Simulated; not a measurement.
Input (wB97M-V/def2-TZVPD):

Input:
```yaml
crystal:
  periodic: [false, false, false]
  atoms:
    - {symbol: Na, position_ang: [-0.00000000, -0.00000000, -1.12369133]}
    - {symbol: F, position_ang: [0.00000000, 0.00000000, 1.37340051]}
basis:
  gaussian:
    orbitals: def2-TZVPD
hamiltonian:
  xc: {name: wB97M-V}
total_charge: 1
magnetization: {spin_polarized: true, initial_magnetization: 1}
output: {forces: true}
```

End of the output:

```
integrals: 0.06 GiB planned
192 factors; integrals over basis functions are off by at most 4.1e-5 eV
mean field: 0.36 GiB planned
mean field evaluation 1: about -7119.1898 eV, gradient 4.6e1 eV
mean field evaluation 2: about -7121.1069 eV, gradient 3.8e1 eV
mean field evaluation 4: about -7124.5042 eV, gradient 1.3e-1 eV
mean field evaluation 8: about -7124.5210 eV, gradient 1.1e-2 eV
mean field evaluation 16: about -7124.5210 eV, gradient 1.6e-5 eV
mean field -7124.52095528 eV, -261.8213159329 hartree, gradient 3.9e-6 eV, S^2 0.751874; 1 other end points of the search recorded, 0 dependent functions left out
the calculation of the forces begins
reference -7124.52099783 eV, -261.8213174966 hartree; 10, 9 occupied and 65, 66 virtual orbitals, 515 factors
Total energy: -7124.52099783 eV, -261.8213174966 hartree
Atom 0 at    -0.000000    -0.000000    -1.123691 Å, force    -0.000000    -0.000000     0.027384 eV/Å
Atom 1 at     0.000000     0.000000     1.373401 Å, force     0.000000     0.000000    -0.027384 eV/Å
Dipole moment:     0.000000    -0.000000    -1.028348 e Å
```
